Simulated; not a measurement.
**Molecular dynamics of Si₂₀H₈F₃**

Input file:

```yaml
crystal:
  lattice:
    - [7.67918, 0.0, 0.0]
    - [0.0, 7.67918, 0.0]
    - [0.0, 0.0, 18.79802]
  atoms:
    - { symbol: H, position: [0.409392, 0.0, 0.0531971] }
    - { symbol: H, position: [0.090608, 0.0, 0.0531971] }
    - { symbol: H, position: [0.909392, 0.0, 0.0531971] }
    - { symbol: H, position: [0.590608, 0.0, 0.0531971] }
    - { symbol: H, position: [0.409392, 0.5, 0.0531971] }
    - { symbol: H, position: [0.090608, 0.5, 0.0531971] }
    - { symbol: H, position: [0.909392, 0.5, 0.0531971] }
    - { symbol: H, position: [0.590608, 0.5, 0.0531971] }
    - { symbol: Si, position: [0.25, 0.0, 0.0992392] }
    - { symbol: Si, position: [0.75, 0.0, 0.0992392] }
    - { symbol: Si, position: [0.25, 0.5, 0.0992392] }
    - { symbol: Si, position: [0.75, 0.5, 0.0992392] }
    - { symbol: Si, position: [0.25, 0.24894412, 0.16868535] }
    - { symbol: Si, position: [0.75, 0.25009968, 0.16527534] }
    - { symbol: Si, position: [0.25, 0.75145197, 0.17124561] }
    - { symbol: Si, position: [0.75, 0.74909643, 0.16942649] }
    - { symbol: Si, position: [-0.00363009, 0.25332638, 0.23265978] }
    - { symbol: Si, position: [0.50363009, 0.25332638, 0.23265978] }
    - { symbol: Si, position: [-0.00239771, 0.75096842, 0.24092867] }
    - { symbol: Si, position: [0.50239771, 0.75096842, 0.24092867] }
    - { symbol: Si, position: [-0.01229203, 0.0048687, 0.30725676] }
    - { symbol: Si, position: [0.51229203, 0.0048687, 0.30725676] }
    - { symbol: Si, position: [-0.00397176, 0.4968272, 0.30732585] }
    - { symbol: Si, position: [0.50397176, 0.4968272, 0.30732585] }
    - { symbol: Si, position: [0.25, 0.11951431, 0.32606208] }
    - { symbol: Si, position: [0.75, 0.10377549, 0.37132135] }
    - { symbol: Si, position: [0.25, 0.41178638, 0.3616909] }
    - { symbol: Si, position: [0.75, 0.41543584, 0.36930776] }
    - { symbol: F, position: [0.75, 0.04244222, 0.45360992] }
    - { symbol: F, position: [0.25, 0.4301594, 0.44753936] }
    - { symbol: F, position: [0.75, 0.47793517, 0.45151249] }
basis:
  ecutwfc: 200.0
kpoints:
  mp_grid: { grid: [1, 1, 1] }
hamiltonian:
  xc: pbesol
  pseudopotentials: { kind: paw, paw: { folder: soft_1 } }
scf:
  occupations: { method: fermi_dirac, width: 0.05 }
  lower_state_search: "off"
  max_iter: 59
md:
  timestep: 0.5
  n_steps: 200
  ensemble: nve
  temperature: 2400.0
  initial_velocities: maxwell_boltzmann
  seed: 437370
  constraints: [{ sites: [0, 1, 2, 3, 4, 5, 6, 7, 8, 9, 10, 11] }]
```

Launched with:

```bash
$ dft run input.yaml --threads 1 --pin off --max-ram 3072MiB --backend cpu --events-out ev --progress --plain --runs-dir out
```

It starts from a partly relaxed structure (largest force component 0.07 eV/Å).

Output, in part (step lines):

```
md step     0: t =     0.00 fs  T =  2400.0 K  F+E_penalty+E_count = -14920.22209511 eV  E_kin = 5.894256 eV  conserved = -14914.32783916 eV  (19 SCF iters)
md step     1: t =     0.50 fs  T =  2400.7 K  F+E_penalty+E_count = -14920.22378845 eV  E_kin = 5.895946 eV  conserved = -14914.32784219 eV  (12 SCF iters)
md step     2: t =     1.00 fs  T =  2395.8 K  F+E_penalty+E_count = -14920.21172538 eV  E_kin = 5.883889 eV  conserved = -14914.32783604 eV  (12 SCF iters)
md step     3: t =     1.50 fs  T =  2385.3 K  F+E_penalty+E_count = -14920.18597465 eV  E_kin = 5.858154 eV  conserved = -14914.32782089 eV  (12 SCF iters)
md step     4: t =     2.00 fs  T =  2369.3 K  F+E_penalty+E_count = -14920.14674729 eV  E_kin = 5.818951 eV  conserved = -14914.32779650 eV  (12 SCF iters)
md step     5: t =     2.50 fs  T =  2348.0 K  F+E_penalty+E_count = -14920.09439902 eV  E_kin = 5.766637 eV  conserved = -14914.32776232 eV  (5 SCF iters)
md step     6: t =     3.00 fs  T =  2321.6 K  F+E_penalty+E_count = -14920.02943154 eV  E_kin = 5.701712 eV  conserved = -14914.32771938 eV  (4 SCF iters)
md step     7: t =     3.50 fs  T =  2290.3 K  F+E_penalty+E_count = -14919.95249007 eV  E_kin = 5.624822 eV  conserved = -14914.32766810 eV  (5 SCF iters)
[... lines left out ...]
```

The steps, from the saved trajectory:

```
time (fs)  T (K)  potential energy less start (eV)  conserved less start (meV/atom)
      0.0   2400                             0.000                             0.00
      3.0   2322                             0.193                             0.00
      6.0   2074                             0.802                             0.02
      9.0   1746                             1.608                             0.03
     12.0   1445                             2.347                             0.04
     15.0   1234                             2.865                             0.04
     18.0   1124                             3.135                             0.04
     21.0   1100                             3.194                             0.04
     24.0   1139                             3.098                             0.03
     27.0   1210                             2.923                             0.03
     30.0   1283                             2.745                             0.03
     33.0   1329                             2.630                             0.02
     36.0   1336                             2.614                             0.02
     39.0   1299                             2.704                             0.02
     42.0   1226                             2.884                             0.03
     45.0   1125                             3.133                             0.03
     48.0   1005                             3.428                             0.03
     51.0    883                             3.726                             0.03
     54.0    792                             3.950                             0.04
     57.0    763                             4.020                             0.04
     60.0    802                             3.926                             0.03
     63.0    878                             3.738                             0.03
     66.0    956                             3.548                             0.03
     69.0   1010                             3.413                             0.03
     72.0   1035                             3.354                             0.03
     75.0   1035                             3.352                             0.03
     78.0   1030                             3.366                             0.03
     81.0   1032                             3.361                             0.03
     84.0   1045                             3.328                             0.03
     87.0   1062                             3.287                             0.03
     90.0   1073                             3.259                             0.03
     93.0   1072                             3.262                             0.03
     96.0   1051                             3.313                             0.03
     99.0   1008                             3.419                             0.03
```

All steps were run. The conserved energy stayed within 0.043 meV per atom of its start (net change 0.031 meV per atom), so the integration is sound. A run of 0.1 ps of so small a system gives no equilibrium averages. The plane-wave cutoff is below what these datasets need, so energies and pressures aren't converged. Limits of this set-up: coarse k mesh, thin slab, slab without dipole correction, odd electron count without spin, PAW files made for another functional.

Mean squared displacements from the first frame to the last: H 0.00 Å², Si 0.19 Å², F 0.86 Å².

Last frame:

```xyz
31
Lattice="7.6792 0.0000 0.0000 0.0000 7.6792 0.0000 0.0000 0.0000 18.7980" Properties=species:S:1:pos:R:3
H 3.144 0.000 1.000
H 0.696 0.000 1.000
H 6.983 0.000 1.000
H 4.535 0.000 1.000
H 3.144 3.840 1.000
H 0.696 3.840 1.000
H 6.983 3.840 1.000
H 4.535 3.840 1.000
Si 1.920 0.000 1.865
Si 5.759 0.000 1.865
Si 1.920 3.840 1.865
Si 5.759 3.840 1.865
Si 1.922 1.891 3.126
Si 5.789 1.886 3.090
Si 1.845 5.747 3.172
Si 5.544 5.757 3.063
Si -0.038 1.626 4.582
Si 3.900 1.815 4.452
Si -0.189 5.561 4.524
Si 3.763 5.684 4.398
Si 0.607 -0.204 5.851
Si 4.701 -0.039 5.597
Si 0.255 3.406 5.974
Si 4.187 3.739 5.260
Si 2.525 0.956 6.403
Si 6.618 0.634 7.151
Si 2.368 3.540 6.708
Si 5.857 2.960 6.992
F 6.446 0.323 8.720
F 2.639 4.289 7.989
F 5.268 3.278 8.424
```

The run took 5.9 min on 1 thread of Arm Neoverse V1, with other jobs on the host, peak memory 0.41 GiB.
